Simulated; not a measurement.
The numbers below are computed, except where a source is named.
Species: Rb+. Configuration: [Ar] 3d10 4s2 4p4 4f2 (not the ground configuration).

Level of theory: Dirac Kohn-Sham, PBE, spin-unpolarised, spherical densities, finite nucleus; open shells fill j = l - 1/2 first; Fermi nuclear charge, rms radius 4.2036 fm (a radial shooting solver on a logarithmic mesh with Libxc functionals).

Energy parts (eV):
part                       energy
total                  -81070.271
kinetic                 83382.137
electron-nucleus      -194903.281
Hartree                 33170.271
exchange-correlation    -2719.398

Orbitals (lengths in bohr, moments of r in powers of bohr; r(90%) holds 90 % of the orbital's charge):
orbital	occ.	eigenvalue (eV)	<1/r>	r(90%)	<r^2>
1s1/2	2	-15054.33	37.88	0.0721	0.002187
2s1/2	2	-2033.270	8.503	0.275	0.03722
2p1/2	2	-1846.638	8.473	0.249	0.02845
2p3/2	4	-1785.843	8.161	0.255	0.02987
3s1/2	2	-323.5615	2.825	0.758	0.2990
3p1/2	2	-256.6707	2.713	0.778	0.3056
3p3/2	4	-247.5260	2.638	0.793	0.3179
3d3/2	4	-130.4871	2.406	0.849	0.3330
3d5/2	6	-128.9310	2.387	0.855	0.3376
4s1/2	2	-54.2041	0.9633	2.03	2.198
4p1/2	2	-37.6895	0.8499	2.31	2.778
4p3/2	2	-36.6188	0.8324	2.35	2.876
4d3/2	0	-14.0355	0.5716	3.54	6.139
4d5/2	0	-13.9402	0.5684	3.56	6.204
4f5/2	2	-3.1584	0.1823	9.57	46.97
4f7/2	0	-3.1583	0.1823	9.57	46.98
5s1/2	0	-12.6984	0.3719	5.09	13.92
5p1/2	0	-9.0772	0.3063	6.12	20.11
5p3/2	0	-8.9211	0.3012	6.21	20.70

The highest occupied level is 4f5/2 at -3.158 eV. The configuration is held as typed, so some empty levels lie below it. The density falls to 0.001 e/bohr^3 at r = 5.22 bohr.

The run behind this took 0.1 s (wall time) on one thread (processor not recorded).
